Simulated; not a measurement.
The numbers below are computed, except where a source is named.
Mo IV, 39 electrons, occupied as [Kr] 4d3 (the NIST ground configuration).

Level of theory: scalar-relativistic Kohn-Sham, r2SCAN, spin-polarised, spherical densities, finite nucleus; open shells are filled with parallel spins first (spin-orbit coupling, left out, can overturn this in heavy ions); meta-GGA in the generalised Kohn-Sham scheme; Fermi nuclear charge, rms radius 4.4091 fm (a radial shooting solver on a logarithmic mesh with Libxc functionals).

Energy parts (hartree):
total: -4047.44520
kinetic: 4173.45269
electron-nucleus: -9707.84890
Hartree: 1610.03411
exchange-correlation: -123.08310

Orbitals (lengths in bohr, moments of r in powers of bohr; r(90%) holds 90 % of the orbital's charge):
1s down: occ. 1; eigenvalue (hartree) -731.2572; <r^4> 7.224e-06; r(90%) 0.0630; <r> 0.03517
1s up: occ. 1; eigenvalue (hartree) -731.2562; <r^4> 7.224e-06; r(90%) 0.0630; <r> 0.03517
2s up: occ. 1; eigenvalue (hartree) -104.7726; <r^4> 0.001335; r(90%) 0.237; <r> 0.1536
2s down: occ. 1; eigenvalue (hartree) -104.7513; <r^4> 0.001335; r(90%) 0.237; <r> 0.1536
2p up: occ. 3; eigenvalue (hartree) -93.69641; <r^4> 0.0009594; r(90%) 0.218; <r> 0.1340
2p down: occ. 3; eigenvalue (hartree) -93.68115; <r^4> 0.0009589; r(90%) 0.218; <r> 0.1339
3s up: occ. 1; eigenvalue (hartree) -19.02670; <r^4> 0.06808; r(90%) 0.632; <r> 0.4277
3s down: occ. 1; eigenvalue (hartree) -19.02011; <r^4> 0.06805; r(90%) 0.632; <r> 0.4278
3p up: occ. 3; eigenvalue (hartree) -15.36315; <r^4> 0.07550; r(90%) 0.649; <r> 0.4298
3p down: occ. 3; eigenvalue (hartree) -15.35440; <r^4> 0.07540; r(90%) 0.649; <r> 0.4299
3d up: occ. 5; eigenvalue (hartree) -9.42454; <r^4> 0.08355; r(90%) 0.663; <r> 0.4152
3d down: occ. 5; eigenvalue (hartree) -9.40734; <r^4> 0.08316; r(90%) 0.663; <r> 0.4151
4s up: occ. 1; eigenvalue (hartree) -3.64726; <r^4> 2.842; r(90%) 1.60; <r> 1.104
4s down: occ. 1; eigenvalue (hartree) -3.54790; <r^4> 2.774; r(90%) 1.59; <r> 1.097
4p up: occ. 3; eigenvalue (hartree) -2.65957; <r^4> 4.419; r(90%) 1.79; <r> 1.218
4p down: occ. 3; eigenvalue (hartree) -2.54760; <r^4> 4.286; r(90%) 1.78; <r> 1.207
4d up: occ. 3; eigenvalue (hartree) -1.25058; <r^4> 15.08; r(90%) 2.45; <r> 1.592
4d down: occ. 0; eigenvalue (hartree) -1.11253; <r^4> 15.31; r(90%) 2.44; <r> 1.579
5s up: occ. 0; eigenvalue (hartree) -0.97431; <r^4> 92.10; r(90%) 3.82; <r> 2.673
5p up: occ. 0; eigenvalue (hartree) -0.74079; <r^4> 173.0; r(90%) 4.48; <r> 3.123

The highest occupied level is 4d up at -34.030 eV. The electron density at the nucleus is 9.262e+04 e/bohr^3 (large components only). For comparison, the ionisation energy in NIST's Atomic Spectra Database is 40.3 eV (semi-empirical). In exact Kohn-Sham theory the highest level is minus the ionisation energy, but local and semilocal functionals leave it too shallow, through self-interaction and a potential that decays too fast; potentials with the right tail come closer. Spin moment in Bohr magnetons: 3. The spin density at the nucleus is -3.406 e/bohr^3 (1s 0.028, 2s -1.105, 3s 0.940, 4s -3.269). Summed over all electrons, <r^2> = 25.65 bohr^2, which gives a Langevin (diamagnetic) susceptibility term of -20.3 x 10^-6 cm^3/mol. The density falls to 0.001 e/bohr^3 at r = 3.26 bohr.

Run time: the calculation behind this took 0.2 s of wall time on one thread (processor not recorded).
